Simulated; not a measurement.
One composition, many first guesses: AlGaCl4. Multiplicity 1 throughout.

Level of theory: PBE-D3(BJ)/def2-TZVP, restricted.

|  | start | first stationary point | final structure | point group | ΔE (kcal/mol) |
|---|---|---|---|---|---|
| A | three ligands on one centre, atom Al1 | very flat minimum | network as at the start; three-dimensional, 5 bonds (1 Al with 4 neighbours, 4 Cl with 1 neighbour, 1 Ga with 2 neighbours) | C3v | 0.0 |
| B | direct bond, ends eclipsed | not proven a minimum | network as at the start; planar, 5 bonds (1 Al with 3 neighbours, 4 Cl with 1 neighbour, 1 Ga with 3 neighbours) [Cl][Al]([Cl])[Ga]([Cl])[Cl]; against E: another conformation, Cl–Al–Ga–Cl torsions 0/180° against 90° | C2v | 11.9 |
| C | two intended bridges, folded | very flat minimum | three-dimensional, 5 bonds (1 Al with 4 neighbours, 4 Cl with 1 neighbour, 1 Ga with 2 neighbours) | C3v | 0.0 |
| D | two monomers face to face | very flat minimum | three-dimensional, 5 bonds (1 Al with 3 neighbours, 4 Cl with 1 neighbour, 1 Ga with 3 neighbours) [Cl][Al]([Cl])[Ga]([Cl])[Cl] | C2v | 11.1 |
| E | direct bond, ends staggered | very flat minimum | network as at the start; three-dimensional, 5 bonds (1 Al with 3 neighbours, 4 Cl with 1 neighbour, 1 Ga with 3 neighbours) [Cl][Al]([Cl])[Ga]([Cl])[Cl] | C2v | 11.1 |
| F | trans-bent | not proven a minimum | network as at the start; planar, 5 bonds (1 Al with 3 neighbours, 4 Cl with 1 neighbour, 1 Ga with 3 neighbours) [Cl][Al]([Cl])[Ga]([Cl])[Cl]; against E: another conformation, Cl–Al–Ga–Cl torsions 0/180° against 90° | C2v | 11.9 |

ΔE is the electronic energy of the final structure above the lowest one found. Bonds are judged by distance (1.2 times the sum of covalent radii, 1.32 for bridging hydrogen, 1.5 where pieces are held stiffly; atoms across a flat four-ring of two O, N, S or halogen bridges, and doubly bridged s-block atoms, are not joined). A few starts can't show that the lowest structure is among them.
